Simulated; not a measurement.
Neutral darmstadtium, configuration [Rn] 5f14 6d9 7s1 (a chosen configuration; the ground configuration is not known). All-electron calculation, scalar-relativistic Kohn-Sham, BLYP, spin-polarised, spherical densities, finite nucleus; open shells are filled with parallel spins first (spin-orbit coupling, left out, can overturn this in heavy ions); Fermi nuclear charge, rms radius 6.05 fm (estimated from 0.836 A^(1/3) + 0.57 fm). Program: a radial shooting solver on a logarithmic mesh with Libxc functionals.

Unscreened Slater integrals over Kohn-Sham orbitals (hartree). They are taken over the spin-up orbitals.

| integral | value |
|---|---|
| F0(6d,6d) | 0.46816 |
| F2(6d,6d) | 0.24159 |
| F4(6d,6d) | 0.15912 |
| F0(6d,7s) | 0.38409 |
| G2(6d,7s) | 0.14109 |
| F0(6d,6p) | 0.55600 |
| F2(6d,6p) | 0.26015 |
| G1(6d,6p) | 0.28435 |
| G3(6d,6p) | 0.17800 |
| F0(6d,5f) | 0.60048 |
| F2(6d,5f) | 0.16711 |
| F4(6d,5f) | 0.081221 |
| G1(6d,5f) | 0.056903 |
| G3(6d,5f) | 0.050236 |
| G5(6d,5f) | 0.040254 |
| F0(7s,7s) | 0.34154 |
| F0(7s,6p) | 0.42117 |
| G1(7s,6p) | 0.044650 |
| F0(7s,5f) | 0.43991 |
| G3(7s,5f) | 0.016816 |
| F0(6p,6p) | 0.73088 |
| F2(6p,6p) | 0.39993 |
| F0(6p,5f) | 0.85760 |
| F2(6p,5f) | 0.34727 |
| G2(6p,5f) | 0.17146 |
| G4(6p,5f) | 0.13569 |
| F0(5f,5f) | 1.2001 |
| F2(5f,5f) | 0.61051 |
| F4(5f,5f) | 0.40648 |
| F6(5f,5f) | 0.30185 |

Derived for the open shells (J is the average intra-shell exchange parameter used in DFT+U). 6d: Racah B = F2/49 - 5 F4/441 = 0.003126 hartree, C = 35 F4/441 = 0.01263 hartree, C/B = 4.04, F4/F2 = 0.659, J = (F2 + F4)/14 = 0.02862 hartree.

The calculation behind this needed 3 s of wall time on one thread (processor not recorded).
